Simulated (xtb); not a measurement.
xtb input (GFN2-xTB):

```bash
xtb mol.xyz --gfn 2 --sp --chrg 0 --uhf 1
```
mol.xyz:
```
8

C      0.43253865     1.09436672    -0.08055922
C     -0.90353315     0.83320993     0.07923344
C     -0.92830556    -0.57986504     0.12239808
N      0.28165563    -1.11793930    -0.00019936
N      1.11734653    -0.05207385    -0.12591185
H     -1.71798064     1.52986959     0.15220765
H     -1.78368185    -1.22649100     0.23838672
H      2.10444773    -0.19955620    -0.23424960
```

Output:

```
-----------------------------------------------------------
     |                   =====================                   |
     |                           x T B                           |
     |                   =====================                   |
     |                         S. Grimme                         |
     |          Mulliken Center for Theoretical Chemistry        |
     |                    University of Bonn                     |
      -----------------------------------------------------------

   xtb is free software: you can redistribute it and/or modify it under
   the terms of the GNU Lesser General Public License as published by
   the Free Software Foundation, either version 3 of the License, or
   (at your option) any later version.

   xtb is distributed in the hope that it will be useful,
   but WITHOUT ANY WARRANTY; without even the implied warranty of
   MERCHANTABILITY or FITNESS FOR A PARTICULAR PURPOSE.  See the
   GNU Lesser General Public License for more details.

   Cite this work as:
   * C. Bannwarth, E. Caldeweyher, S. Ehlert, A. Hansen, P. Pracht,
     J. Seibert, S. Spicher, S. Grimme, WIREs Comput. Mol. Sci., 2020, 11,
     e01493. DOI: 10.1002/wcms.1493

   for GFN2-xTB:
   * C. Bannwarth, S. Ehlert and S. Grimme., J. Chem. Theory Comput., 2019,
     15, 1652-1671. DOI: 10.1021/acs.jctc.8b01176
   for GFN1-xTB:
   * S. Grimme, C. Bannwarth, P. Shushkov, J. Chem. Theory Comput., 2017,
     13, 1989-2009. DOI: 10.1021/acs.jctc.7b00118
   for GFN0-xTB:
   * P. Pracht, E. Caldeweyher, S. Ehlert, S. Grimme, ChemRxiv, 2019, preprint.
     DOI: 10.26434/chemrxiv.8326202.v1
   for GFN-FF:
   * S. Spicher and S. Grimme, Angew. Chem. Int. Ed., 2020, 59, 15665-15673.
     DOI: 10.1002/anie.202004239

   for ALPB and GBSA implicit solvation:
   * S. Ehlert, M. Stahn, S. Spicher, S. Grimme, J. Chem. Theory Comput.,
     2021, 17, 4250-4261. DOI: 10.1021/acs.jctc.1c00471

   for ddCOSMO and CPCM-X implicit solvation:
   * M. Stahn, S. Ehlert, S. Grimme, J. Phys. Chem. A,
     2023, XX, XXXX-XXXX. DOI: 10.1021/acs.jpca.3c04382

   for DFT-D4:
   * E. Caldeweyher, C. Bannwarth and S. Grimme, J. Chem. Phys., 2017,
     147, 034112. DOI: 10.1063/1.4993215
   * E. Caldeweyher, S. Ehlert, A. Hansen, H. Neugebauer, S. Spicher,
     C. Bannwarth and S. Grimme, J. Chem. Phys., 2019, 150, 154122.
     DOI: 10.1063/1.5090222
   * E. Caldeweyher, J.-M. Mewes, S. Ehlert and S. Grimme, Phys. Chem. Chem. Phys.
     2020, 22, 8499-8512. DOI: 10.1039/D0CP00502A

   for sTDA-xTB:
   * S. Grimme and C. Bannwarth, J. Chem. Phys., 2016, 145, 054103.
     DOI: 10.1063/1.4959605

   in the mass-spec context:
   * V. Asgeirsson, C. Bauer and S. Grimme, Chem. Sci., 2017, 8, 4879.
[...]
 classical contributions        ...        0 min,  0.000 sec (  0.258%)
 integral evaluation            ...        0 min,  0.001 sec ( 14.273%)
 iterations                     ...        0 min,  0.002 sec ( 49.558%)
 molecular gradient             ...        0 min,  0.001 sec ( 29.684%)
 printout                       ...        0 min,  0.000 sec (  3.014%)

         :::::::::::::::::::::::::::::::::::::::::::::::::::::
         ::                     SUMMARY                     ::
         :::::::::::::::::::::::::::::::::::::::::::::::::::::
         :: total energy             -13.660641415114 Eh    ::
         :: gradient norm              0.028902744311 Eh/a0 ::
         :: HOMO-LUMO gap              3.939960769655 eV    ::
         ::.................................................::
         :: SCC energy               -13.848655564587 Eh    ::
         :: -> isotropic ES            0.007528842129 Eh    ::
         :: -> anisotropic ES          0.000995719607 Eh    ::
         :: -> anisotropic XC          0.012445290447 Eh    ::
         :: -> dispersion             -0.004337271124 Eh    ::
         :: repulsion energy           0.188014149472 Eh    ::
         :: add. restraining           0.000000000000 Eh    ::
         :: total charge               0.000000000058 e     ::
         :::::::::::::::::::::::::::::::::::::::::::::::::::::

           -------------------------------------------------
          |                Property Printout                |
           -------------------------------------------------

    * Orbital Energies and Occupations

         #    Occupation            Energy/Eh            Energy/eV
      -------------------------------------------------------------
         1        2.0000           -0.6958113             -18.9340
         2        2.0000           -0.6378403             -17.3565
         3        2.0000           -0.6328965             -17.2220
         4        2.0000           -0.5808540             -15.8058
         5        2.0000           -0.5800816             -15.7848
         6        2.0000           -0.5395284             -14.6813
         7        2.0000           -0.5289423             -14.3933
         8        2.0000           -0.4881301             -13.2827
         9        2.0000           -0.4764206             -12.9641
        10        2.0000           -0.4166087             -11.3365
        11        2.0000           -0.4078403             -11.0979
        12        2.0000           -0.4048090             -11.0154
Note: The following floating-point exceptions are signalling: IEEE_UNDERFLOW_FLAG IEEE_DENORMAL
normal termination of xtb
        13        1.0000           -0.3660708              -9.9613 (HOMO)
        14                         -0.2212799              -6.0213 (LUMO)
        15                         -0.1655921              -4.5060
        16                          0.0081263               0.2211
        17                          0.1130196               3.0754
        18                          0.1518591               4.1323
        19                          0.2106423               5.7319
        20                          0.2758350               7.5059
        21                          0.3749266              10.2023
        22                          0.4358127              11.8591
        23                          0.6152175              16.7409
      -------------------------------------------------------------
                  HL-Gap            0.1447909 Eh            3.9400 eV
             Fermi-level           -0.3395481 Eh           -9.2396 eV

     #   Z          covCN         q      C6AA      α(0)
     1   6 C        2.138    -0.032    31.604     9.087
     2   6 C        2.981    -0.059    29.450     8.902
     3   6 C        3.148     0.036    26.922     8.488
     4   7 N        1.982    -0.210    26.371     7.616
     5   7 N        2.963     0.012    21.036     6.812
     6   1 H        0.926     0.039     2.459     2.452
     7   1 H        0.926     0.040     2.443     2.444
     8   1 H        0.860     0.172     1.258     1.757

 Mol. C6AA /au·bohr⁶  :        910.672767
 Mol. C8AA /au·bohr⁸  :      21789.288788
 Mol. α(0) /au        :         47.557564

Wiberg/Mayer (AO) data.
largest (>0.10) Wiberg bond orders for each atom

 ---------------------------------------------------------------------------
     #   Z sym  total        # sym  WBO       # sym  WBO       # sym  WBO
 ---------------------------------------------------------------------------
     1   6 C    3.202 --     2 C    1.527     5 N    1.333     4 N    0.266
     2   6 C    3.970 --     1 C    1.527     3 C    1.332     6 H    0.974
     3   6 C    3.974 --     4 N    1.514     2 C    1.332     7 H    0.962
     4   7 N    3.013 --     3 C    1.514     5 N    1.159     1 C    0.266
     5   7 N    3.616 --     1 C    1.333     4 N    1.159     8 H    0.941
     6   1 H    0.998 --     2 C    0.974
     7   1 H    0.998 --     3 C    0.962
     8   1 H    0.970 --     5 N    0.941
 ---------------------------------------------------------------------------

Topologies differ in total number of bonds
Writing topology from bond orders to xtbtopo.mol

molecular dipole:
                 x           y           z       tot (Debye)
 q only:        0.346       0.200      -0.045
   full:        0.336       0.379      -0.049       1.293
molecular quadrupole (traceless):
                xx          xy          yy          xz          yz          zz
 q only:        3.795       0.144      -2.386      -0.605       0.009      -1.408
  q+dip:        6.674       0.067      -4.119      -1.068       0.034      -2.555
   full:        5.900       0.501      -4.464      -0.862       0.026      -1.436

           -------------------------------------------------
          | TOTAL ENERGY              -13.660641415114 Eh   |
          | GRADIENT NORM               0.028902744311 Eh/α |
          | HOMO-LUMO GAP               3.939960769655 eV   |
           -------------------------------------------------

------------------------------------------------------------------------
------------------------------------------------------------------------
 total:
 SCF:
```
